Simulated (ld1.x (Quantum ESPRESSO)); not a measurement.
## Tc (Z = 43): TM semilocal pseudisation with PBE, scalar-relativistic reference atom.

Input for ld1.x (Quantum ESPRESSO) 7.5:

```
&input
   title='Tc', zed=43., rel=1, dft='PBE', iswitch=3,
   config='[Kr] 4d5 5s2 5p0',
   nld=3, rlderiv=1.90, eminld=-7.0, emaxld=5.0, deld=0.02
 /
 &inputp
   pseudotype=1, tm=.true., lloc=1,
   nlcc=.true., rcore=0.85,
   file_pseudopw='Tc.pp', file_wfcaegen='ae.wfc', file_wfcncgen='nc.wfc'
 /
3
4S  1  0   2.00   0.00  1.70  1.70  0.0
4D  3  2   5.00   0.00  1.65  1.65  0.0
4P  2  1   6.00   0.00  1.75  1.75  0.0
 &test
   configts(1)='4s2 4p6 4d5 5s2 5p0'
 /
```

Command:

```bash
ld1.x < Tc.in > Tc.out
```

Output (shortened: banner, matrices, multipoles, cross overlaps and the repeated all-electron block are left out):

```
Program LD1 v.7.5
     --------------------------- All-electron run ----------------------------

     Tc
     scalar relativistic calculation

     atomic number is 43.00
     dft =PBE   lsd =0 sic =0 latt =0  beta=0.20 tr2=1.0E-14
     Exchange-correlation= PBE
                           (   1   4   3   4   0   0   0)
     mesh =1231 r(mesh) = 100.86670 a.u. xmin = -7.00 dx = 0.01250
     1 Ry =  13.60569312 eV, c = 137.03599908

     n l     nl                  e(Ry)          e(Ha)          e(eV)
     1 0     1S 1( 2.00)     -1533.8247      -766.9124    -20868.7484
     2 0     2S 1( 2.00)      -218.8342      -109.4171     -2977.3903
     2 1     2P 1( 6.00)      -195.8504       -97.9252     -2664.6804
     3 0     3S 1( 2.00)       -38.1192       -19.0596      -518.6378
     3 1     3P 1( 6.00)       -30.5742       -15.2871      -415.9830
     4 0     4S 1( 2.00)        -5.3933        -2.6966       -73.3789
     4 1     4P 1( 6.00)        -3.3326        -1.6663       -45.3425
     3 2     3D 1(10.00)       -18.3662        -9.1831      -249.8853
     4 2     4D 1( 5.00)        -0.4896        -0.2448        -6.6620
     5 0     5S 1( 2.00)        -0.3706        -0.1853        -5.0429
     5 1     5P 1( 0.00)        -0.1029        -0.0514        -1.3994

     final scf error:  3.4E-15 reached in  30 iterations

     Etot =   -8571.189731 Ry,   -4285.594865 Ha, -116616.977176 eV

     Ekin =    8850.475970 Ry,    4425.237985 Ha,  120416.860039 eV
     Encl =  -20656.530526 Ry,  -10328.265263 Ha, -281046.415320 eV
     Eh   =    3491.280887 Ry,    1745.640443 Ha,   47501.296354 eV
     Exc  =    -256.416062 Ry,    -128.208031 Ha,   -3488.718250 eV

     normalization and overlap integrals

     s(1S/1S) =  1.000000  <r> =   0.0343  <r2> =    0.0016  r(max) =   0.0224
     s(2S/2S) =  1.000000  <r> =   0.1496  <r2> =    0.0264  r(max) =   0.1257
     s(2P/2P) =  1.000000  <r> =   0.1304  <r2> =    0.0208  r(max) =   0.1004
     s(3S/3S) =  1.000000  <r> =   0.4154  <r2> =    0.1976  r(max) =   0.3730
     s(3P/3P) =  1.000000  <r> =   0.4163  <r2> =    0.2016  r(max) =   0.3638
     s(4S/4S) =  1.000000  <r> =   1.0575  <r2> =    1.2673  r(max) =   0.9525
     s(4P/4P) =  1.000000  <r> =   1.1723  <r2> =    1.5755  r(max) =   1.0266
     s(3D/3D) =  1.000000  <r> =   0.3990  <r2> =    0.1910  r(max) =   0.3131
     s(4D/4D) =  1.000000  <r> =   1.7230  <r2> =    3.6611  r(max) =   1.2697
     s(5S/5S) =  1.000000  <r> =   3.3005  <r2> =   12.5253  r(max) =   2.7218
     s(5P/5P) =  1.000000  <r> =   4.7768  <r2> =   26.9781  r(max) =   3.6741

     ------------------------ End of All-electron run ------------------------

     --------------------- Generating NC pseudopotential ---------------------

      Generating local pot.: lloc=1, matching radius rcloc =   1.7500

      Computing core charge for nlcc:

       r > 0.85 : true rho core
       r < 0.85 : rho core = a sin(br)/r    a=   8.81  b=   3.25

      Integrated core pseudo-charge :   4.71

      Wfc   4S  rcut= 1.714  Using Troullier-Martins method

      Wfc   4D  rcut= 1.630  Using Troullier-Martins method

     ------------------- End of pseudopotential generation -------------------

     Computing logarithmic derivative in   1.90612
     Computing logarithmic derivative in   1.90612
     Computing the partial wave expansion
     R is outside the sphere for l=    0 j= 0.00
       no projector for channel:   1
     R is outside the sphere for l=    2 j= 0.00

     ---------------------- Testing the pseudopotential ----------------------

     Tc
     scalar relativistic calculation

     atomic number is 43.00   valence charge is 15.00
     dft =PBE   lsd =0 sic =0 latt =0  beta=0.20 tr2=1.0E-14
     mesh =1231 r(mesh) = 100.86670 xmin = -7.00 dx = 0.01250

     n l     nl             e AE (Ry)        e PS (Ry)    De AE-PS (Ry)
     1 0     4S   1( 2.00)       -5.39325       -5.39325       -0.00000
     2 1     4P   1( 6.00)       -3.33261       -3.33262        0.00000
     3 2     4D   1( 5.00)       -0.48964       -0.48965        0.00000
     2 0     5S   1( 2.00)       -0.37064       -0.47850        0.10786  !
     3 1     5P   1( 0.00)       -0.10285       -0.10883        0.00598  !

     eps = 8.7E-15  iter = 23

     Etot =   -8571.189731 Ry,   -4285.594865 Ha, -116616.977176 eV
     Etotps =  -171.035369 Ry,     -85.517685 Ha,   -2327.054746 eV

     Ekin =      52.459661 Ry,      26.229831 Ha,     713.750054 eV
     Encl =    -336.450263 Ry,    -168.225132 Ha,   -4577.639033 eV
     Ehrt =     136.005833 Ry,      68.002916 Ha,    1850.453622 eV
     Ecxc =     -25.124653 Ry,     -12.562326 Ha,    -341.838316 eV
     (Ecc =      -5.213462 Ry,      -2.606731 Ha,     -70.932761 eV)
     Epseu=       2.074053 Ry,       1.037026 Ha,      28.218928 eV

     ---------------------- End of pseudopotential test ----------------------
```

The potential misses its own reference levels by up to 1.5 eV, so it is not fit for use. ld1.x takes every shell without a wave as core, so the model core holds the 5s electrons as well and exchange and correlation see them twice. This cancels in the reference configuration, but the file is broken for other ones, and its errors say nothing about a proper core correction.

Generation and configuration tests took about 1.3 s on one core of a shared server CPU.
